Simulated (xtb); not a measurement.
The aim was a calculation of C2H3, charge +1, singlet, at a GFN2-xTB geometry (a state made from the parent by changing its charge), atoms displaced at random by about 0.06 Å a coordinate with GFN2-xTB (xtb).

xtb was given this input:
```
$ xtb mol.xyz --gfn 2 --chrg 1 --uhf 0 --opt --cycles 2 --json

# file mol.xyz
5

C      0.63499690    -0.04301945     0.04024369
C     -0.60320903     0.11159675    -0.05825644
H      1.66194906    -0.19399192     0.08144392
H     -1.13514756     0.89831173    -0.08719848
H     -1.40448206    -0.63412151     0.08780057
```

The log (banner, timings and long lists left out):

```
     2   6 C        2.828    -0.029    28.707     8.780
     3   1 H        0.926     0.255     0.859     1.449
     4   1 H        0.924     0.321     0.648     1.259
     5   1 H        0.923     0.327     0.635     1.246

 Mol. C6AA /au·bohr⁶  :        173.654424
 Mol. C8AA /au·bohr⁸  :       4364.559008
 Mol. α(0) /au        :         21.283144

Wiberg/Mayer (AO) data.
largest (>0.10) Wiberg bond orders for each atom

 ---------------------------------------------------------------------------
     #   Z sym  total        # sym  WBO       # sym  WBO       # sym  WBO
 ---------------------------------------------------------------------------
     1   6 C    3.709 --     2 C    2.548     3 H    0.913     5 H    0.129
                             4 H    0.119
     2   6 C    3.983 --     1 C    2.548     4 H    0.720     5 H    0.708
     3   1 H    0.935 --     1 C    0.913
     4   1 H    0.897 --     2 C    0.720     1 C    0.119
     5   1 H    0.893 --     2 C    0.708     1 C    0.129
 ---------------------------------------------------------------------------

Topologies differ in total number of bonds
Writing topology from bond orders to xtbtopo.mol

molecular dipole:
                 x           y           z       tot (Debye)
 q only:       -0.582       0.073       0.081
   full:       -0.614       0.076       0.100       1.592
molecular quadrupole (traceless):
                xx          xy          yy          xz          yz          zz
 q only:        5.711      -0.928      -1.613       0.131      -0.285      -4.099
  q+dip:        8.555      -1.395      -2.326       0.266      -0.458      -6.229
   full:        6.394      -0.976      -1.341       0.097      -0.419      -5.053

optimized geometry written to: xtbopt.xyz

           -------------------------------------------------
          | TOTAL ENERGY               -5.198234808485 Eh   |
          | GRADIENT NORM               0.023099240442 Eh/α |
          | HOMO-LUMO GAP               3.770625441132 eV   |
           -------------------------------------------------

normal termination of xtb
```

Problem. Find the mistake and give the fix.

Solution. --cycles 2 stops the optimiser early. The run doesn't converge: `*** FAILED TO CONVERGE GEOMETRY OPTIMIZATION IN 2 ITERATIONS ***`. Mend: leave the default.
```diff
-$ xtb mol.xyz --gfn 2 --chrg 1 --uhf 0 --opt --cycles 2 --json
+$ xtb mol.xyz --gfn 2 --chrg 1 --uhf 0 --opt --json
```
The mended run converges to -5.20029 Eh.
